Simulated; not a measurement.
Reactions of `F[CH](F)[AlH][SiH3]`.

Gas-phase electronic energies from the program, PBE0-D4/def2-TZVP geometries. CCSD(T)/CBS adds triple-zeta CCSD(T) − MP2 to the extrapolated MP2 energy (def2 sets, frozen cores). This one scheme is used for every species. DFT in def2-TZVPP. B3LYP here is the variant with VWN-RPA as its local correlation; programs differ in this. def2 core potentials past Kr. For Sn outer-core shells are correlated without core-valence functions, which leaves a few kJ/mol of doubt a bond. One conformer a species, not always the lowest. Close contacts that the SMILES don't draw, and that count in the energies: Al···F 1.99 Å in `F[CH](F)[AlH][SiH3]`; Al···F 1.96 Å in `F[CH](F)[AlH2]`; O···B 1.68 Å in `BCO`.

```tsv
reaction	r2SCAN-D4 (kcal/mol)	MP2/CBS(def2) (kcal/mol)	PBE0-D4 (kcal/mol)	B3LYP-D4 (kcal/mol)
`F[CH](F)[AlH][SiH3]` + `F[SiH](F)S` → `F[SiH](F)S[SiH3]` + `F[CH](F)[AlH2]`	-12.9	-16.5	-11.5	-13.3
`F[CH](F)[AlH][SiH3]` + HCl → `[SiH3][AlH][Cl]` + `FCF`	-47.2	-50.3	-49.1	-48.1
`F[CH](F)[AlH][SiH3]` + `[OH][Sn][Cl]` → `[SiH3][O][Sn][Cl]` + `F[CH](F)[AlH2]`	-23.3	-28.0	-20.9	-25.9
`F[CH](F)[AlH][SiH3]` + H₂O → `[OH][AlH][SiH3]` + `FCF`	-40.3	-42.5	-41.0	-41.8
`F[CH](F)[AlH][SiH3]` + `CF` → `FCC(F)F` + `[AlH2][SiH3]`	-1.5	-2.1	-4.0	-1.9
`F[CH](F)[AlH][SiH3]` + `BCO` → `BCOC(F)F` + `[AlH2][SiH3]`	-2.7	-1.8	-4.9	-5.0
`F[CH](F)[AlH][SiH3]` + `CN[SiH3]` → `CN([SiH3])[SiH3]` + `F[CH](F)[AlH2]`	-9.8	-14.3	-7.8	-11.3
`F[CH](F)[AlH][SiH3]` + `NBO` → `NBO[SiH3]` + `F[CH](F)[AlH2]`	-18.2	-22.0	-15.2	-20.0
`F[CH](F)[AlH][SiH3]` + `COCF` → `F[CH2][AlH][SiH3]` + `COC(F)F`	-6.3	-7.1	-8.5	-6.8
`F[CH](F)[AlH][SiH3]` + `[F][AlH][SH]` → `[F][AlH][S][SiH3]` + `F[CH](F)[AlH2]`	-12.2	-16.0	-11.0	-12.4
```

(1) Give the CCSD(T)/CBS values in the same order. (Estimate.)

Largest T1 diagnostic: 0.017, for `[OH][Sn][Cl]`.

Answers

(1) The program gave: -13.6, -48.5, -25.5, -41.0, -2.4, -3.2, -11.7, -19.8, -6.9, -13.1 kcal/mol.

Wall times of runs on species here (2 to 13 atoms): PBE0-D4/def2-TZVPP single point (25 runs), 0.2 to 5.5 s each on 2 to 4 threads; r2SCAN-D4/def2-TZVPP single point (25 runs), 0.45 to 8 s each on 2 to 4 threads; PBE0-D4/def2-TZVP relaxation (25 runs), 0.65 to 99 s each on 2 to 4 threads, plus one NVIDIA H100 GPU for one of the runs; PBE0-D4/def2-TZVP vibrational analysis (23 runs), 0.8 s to 2.8 min each on 2 to 4 threads, plus one NVIDIA H100 GPU for one of the runs. They ran on various AMD EPYC, Arm Neoverse and Intel Xeon processors (where recorded). Some hosts and some GPUs were shared, and the program was a development build.
